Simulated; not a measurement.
Program: an electronic-structure code.

Input file:

```yaml
crystal:
  periodic: [false, false, false]
  atoms:
    - { symbol: Si, position_ang: [-0.35445, 0.805006, 0.122694] }
    - { symbol: "N", position_ang: [-0.710254, 0.91404, 1.783421] }
    - { symbol: H, position_ang: [-1.561033, 0.558333, 2.164976] }
    - { symbol: H, position_ang: [0.0078, 0.973508, 2.473914] }
    - { symbol: H, position_ang: [0.7356, 1.735859, -0.191479] }
    - { symbol: H, position_ang: [-1.582597, 1.069947, -0.635275] }
    - { symbol: F, position_ang: [0.152298, -0.645567, -0.335777] }
    - { symbol: Si, position_ang: [1.987448, -3.13697, 1.252087] }
    - { symbol: H, position_ang: [0.580336, -3.57267, 1.195588] }
    - { symbol: H, position_ang: [2.52579, -2.96522, -0.108708] }
    - { symbol: H, position_ang: [2.78048, -4.164045, 1.959677] }
    - { symbol: H, position_ang: [2.088583, -1.86702, 1.998282] }
basis:
  gaussian: { orbitals: "6-31G*" }
hamiltonian:
  xc: hf
neb:
  order_check: false
  images: 5
  f_tol: 0.03
  max_iterations: 8
  final_atoms:
    - { symbol: Si, position_ang: [-0.35445, 0.805006, 0.122694] }
    - { symbol: "N", position_ang: [-0.710254, 0.91404, 1.783421] }
    - { symbol: H, position_ang: [-1.561033, 0.558333, 2.164976] }
    - { symbol: H, position_ang: [0.0078, 0.973508, 2.473914] }
    - { symbol: H, position_ang: [0.7356, 1.735859, -0.191479] }
    - { symbol: H, position_ang: [-1.582597, 1.069947, -0.635275] }
    - { symbol: F, position_ang: [0.152298, -0.645567, -0.335777] }
    - { symbol: Si, position_ang: [1.987448, -3.13697, 1.252087] }
    - { symbol: H, position_ang: [0.580336, -3.57267, 1.195588] }
    - { symbol: H, position_ang: [2.52579, -2.96522, -0.108708] }
    - { symbol: H, position_ang: [2.78048, -4.164045, 1.959677] }
    - { symbol: H, position_ang: [2.088583, -1.86702, 1.998282] }
  initial_path: idpp
```

Run as:

```bash
$ dft run input.yaml --threads 1 --pin off --max-ram 2048MiB --backend cpu --events-out ev --progress --plain --runs-dir out
```

Problem. Does this input run?

Solution. The program refused the input.

```
Error: invalid value for `neb.final_atoms`: is identical to crystal.atoms — the two endpoints must differ for a path to exist
```

Timing: the run behind this (12 atoms in its input) lasted 0.03 s of wall time on one thread of Arm Neoverse V1. The host was shared, so the time is rough. The program was a development build.
